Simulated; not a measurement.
Consider the cleavage of the Ge–In bond: `[F][In]([Cl])[GeH3]` + `C1=CN1` → `[GeH3][N]1C=C1` + `[F][InH][Cl]`.

Computed with an electronic-structure code on PBE0-D4/def2-TZVP structures; ΔE is electronic, products minus reactants. CCSD(T)/CBS adds triple-zeta CCSD(T) − MP2 to the extrapolated MP2 energy (def2 sets, frozen cores). Functionals use def2-TZVPP. B3LYP here is the variant with VWN-RPA as its local correlation; programs differ in this. def2 core potentials past Kr. For Ge, In outer-core shells are correlated without core-valence functions, which leaves a few kJ/mol of doubt a bond. Scalar relativity is left out up to krypton.

CCSD(T)/CBS gives +0.86 eV.

Q: Another level gave +0.91 eV. Which?
A. B3LYP/def2-TZVPP
B. CCSD/def2-TZVPP
C. B97M-V/def2-TZVPP
D. RPA@PBE/def2-TZVPP

A: A. B3LYP 0.91, CCSD/def2-TZVPP 0.83, RPA@PBE/def2-TZVPP 0.77, B97M-V 0.72 eV.

Largest T1 diagnostic among the species: 0.015.

From r2SCAN to r2SCAN0 (25 % exact exchange), in def2-TZVPP and without D4, ΔE moves by +0.04 eV. The D4 term adds −0.04 eV with B3LYP and −0.02 eV with PBE0; it sums over pairs of atoms, weighted by their polarisabilities, and B3LYP, whose exchange is more repulsive, gets the larger term. Leaving LDA and LC-ωPBE aside and taking each functional with its dispersion term where it has one, the values, not all of them listed here, spread over 0.20 eV, from B97M-V to HSE06-D4. LDA lies −0.06 eV from PBE without D4.

CCSD(T)/CBS has its own doubt, a few kJ/mol and more with outer-core shells, so smaller differences from it don't rank the levels.

Wall-clock times of runs on species here (4 to 9 atoms): PBE0-D4/def2-TZVPP single point (4 runs), 0.85 to 3.3 s each; B97M-V/def2-TZVPP single point (4 runs), 2.5 to 9.5 s each; PBE0-D4/def2-TZVP relaxation (4 runs), 4.7 to 32 s each; PBE0-D4/def2-TZVP vibrational analysis (4 runs), 14 s to 2.4 min each. They ran on 2 to 4 threads of Arm Neoverse V1 or Arm Neoverse V2 (where recorded). Some hosts were shared, and the program was a development build.
